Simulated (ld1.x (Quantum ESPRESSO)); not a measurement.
Dy (Z = 66): TM pseudisation with BLYP, fully relativistic reference atom.

The input file (ld1.x (Quantum ESPRESSO) 7.5):

```
&input
   title='Dy', zed=66., rel=2, dft='BLYP', iswitch=3,
   config='[Xe] 4f10 5d0 6s0.5 6p0', rel_dist='average',
   nld=7, rlderiv=3.70, eminld=-6.0, emaxld=5.0, deld=0.02
 /
 &inputp
   pseudotype=2, tm=.true., lloc=-1, rcloc=1.00,
   nlcc=.false.,
   file_pseudopw='Dy.UPF', file_wfcaegen='ae.wfc', file_wfcncgen='nc.wfc', file_beta='beta', file_chi='chi'
 /
4
5S  1  0   2.00   0.00  1.55  1.55  0.0
5P  2  1   6.00   0.00  2.10  2.10  0.0
5D  3  2   0.00   0.00  3.40  3.40  0.0
4F  4  3  10.00   0.00  0.85  0.85  0.0
 &test
   configts(1)='4f10 5s2 5p6 5d0 6s0.5 6p0'
 /
```

Command:

```bash
ld1.x < Dy.in > Dy.out
```

The program printed (shortened: banner, matrices, multipoles, cross overlaps and the repeated all-electron block are left out):

```
[... start of the log left out ...]
      Wfc   5P  rcut= 2.086  Using Troullier-Martins method

      Wfc   5D  rcut= 3.440  Using Troullier-Martins method

      Wfc   5D  rcut= 3.440  Using Troullier-Martins method

      Wfc   4F  rcut= 0.848  Using Troullier-Martins method

      Wfc   4F  rcut= 0.848  Using Troullier-Martins method

       Warning: n=2, l=0 expected 1 nodes, found 2
       Setting wfc to zero for this iteration
       (This warning will only be printed once per wavefunction)

     ------------------- End of pseudopotential generation -------------------

     Computing logarithmic derivative in   3.68443

       Warning: n=2, l=1 expected 0 nodes, found 1
       Setting wfc to zero for this iteration
       (This warning will only be printed once per wavefunction)

       Warning: n=4, l=3 expected 0 nodes, found 1
       Setting wfc to zero for this iteration
       (This warning will only be printed once per wavefunction)

       Warning: n=1, l=0 expected 0 nodes, found 1
       Setting wfc to zero for this iteration
       (This warning will only be printed once per wavefunction)

 %%%%%%%%%%%%%%%%%%%%%%%%%%%%%%%%%%%%%%%%%%%%%%%%%%%%%%%%%%%%%%%%%%%%%%%%%%%%%%
     Error in routine run_pseudo (1):
     Errors in PS-KS equation
 %%%%%%%%%%%%%%%%%%%%%%%%%%%%%%%%%%%%%%%%%%%%%%%%%%%%%%%%%%%%%%%%%%%%%%%%%%%%%%

     stopping ...
```

The run stopped because the pseudo-atom solver did not find the valence states with the expected number of nodes, which is the usual sign of a ghost state.

The run took about 1.3 s on one core of a shared server CPU.
